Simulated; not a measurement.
A made-up structure of C$_{2}$H$_{3}$NSi, closed shell:

| atom | x (Å) | y (Å) | z (Å) |
| --- | --- | --- | --- |
| C1 | -0.2132 | 0.7934 | -0.1499 |
| C2 | 0.1035 | -0.6348 | 0.0549 |
| Si3 | 0.0788 | -2.4311 | -0.0973 |
| N4 | 0.9589 | -1.1863 | 0.8440 |
| H5 | 0.4000 | 1.4340 | 0.4887 |
| H6 | -0.0561 | 1.0571 | -1.1989 |
| H7 | 1.7593 | -1.6123 | 1.3111 |

It is relaxed with PBE-D4/def2-SVP and then PBE0-D4/def2-TZVP. Atoms count as bonded within 1.22 times the sum of their covalent radii (H–H: 0.88 Å). The end point is not checked to be a true minimum.

(1) Does its bonding change? (Judge from chemistry; the calculation decides.)

## Answers

(1) The calculation gives: No: no bond forms or breaks.

Where it ends: The first stage lowers the energy by 2.28 eV in 9 steps. It ends as C₂H₃NSi ([CH2][C]1[NH][Si]1):
```json
{"atom": "C1", "x (Å)": "0.1172", "y (Å)": "0.6967", "z (Å)": "-0.2152"}
{"atom": "C2", "x (Å)": "0.2417", "y (Å)": "-0.6140", "z (Å)": "-0.0606"}
{"atom": "Si3", "x (Å)": "0.0716", "y (Å)": "-2.4556", "z (Å)": "-0.2745"}
{"atom": "N4", "x (Å)": "0.9320", "y (Å)": "-1.4580", "z (Å)": "0.8015"}
{"atom": "H5", "x (Å)": "0.6309", "y (Å)": "1.4054", "z (Å)": "0.4289"}
{"atom": "H6", "x (Å)": "-0.5111", "y (Å)": "1.0962", "z (Å)": "-1.0003"}
{"atom": "H7", "x (Å)": "1.5490", "y (Å)": "-1.2507", "z (Å)": "1.5728"}
```

Labels in which every atom is bracketed show which atoms are joined, not bond orders.

For scale, one of the runs: PBE0-D4/def2-TZVP relaxation, 148 basis functions, launched by `dft run in.yaml --threads 2 --pin off --events-out ev --progress --plain --max-ram 4352MiB`. Hardware: 2 CPU threads of an Arm Neoverse V1, shared host. Wall time about 22 s.
